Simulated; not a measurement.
The numbers below are computed, except where a source is named.
Exchange energies: the exact (Fock) value of the Kohn-Sham orbitals and density-functional approximations, as 100 (|E| - |E exact|)/|E exact|, negative where the magnitude is too small. Species: Ca [Ar] 4s2; As3+ [Ar] 3d10 4s2; C3+ [He] 2s1; Am2+ [Rn] 5f7. Code: a radial shooting solver on a logarithmic mesh with Libxc functionals. Model: non-relativistic Kohn-Sham, exchange-only B88, spin-polarised, spherical densities, point nucleus. Every spin shell is full or empty, so the densities are truly spherical. Functionals are evaluated on that one density, not self-consistently.

| functional | Ca | As3+ | C3+ | Am2+ |
|---|---|---|---|---|
| exact (hartree) | -35.1725 | -80.4578 | -3.94393 | -454.522 |
| LDA | -7.36 | -5.63 | -13.31 | -3.52 |
| B88 | +0.03 | +0.22 | -0.30 | +0.06 |
| revPBE | -0.14 | -0.05 | +0.04 | -0.26 |
| RPBE | -0.01 | +0.02 | +0.33 | -0.23 |
| PW91 | -0.05 | +0.17 | -0.97 | +0.04 |
| PW86 | +0.46 | +0.25 | +0.45 | -0.45 |
| OPTX | +0.16 | +0.95 | -0.15 | +2.10 |
| WC | -1.41 | -0.87 | -3.31 | -0.58 |
| AM05 | -6.53 | -5.13 | -10.39 | -3.35 |
| B86b | +0.11 | +0.23 | -0.38 | -0.01 |
| G96 | +0.13 | +0.47 | -0.11 | +0.48 |
| TPSS | +0.18 | +0.08 | +0.37 | -0.47 |
| SCAN | +0.28 | +0.33 | -0.10 | +0.02 |
| TASK | -3.07 | -2.45 | -1.51 | -1.70 |
| MVS | -0.21 | +0.10 | -0.23 | +0.04 |

Run times: 4 timed runs behind this took 0.13 to 0.49 s of wall time each, on one thread (processor not recorded).
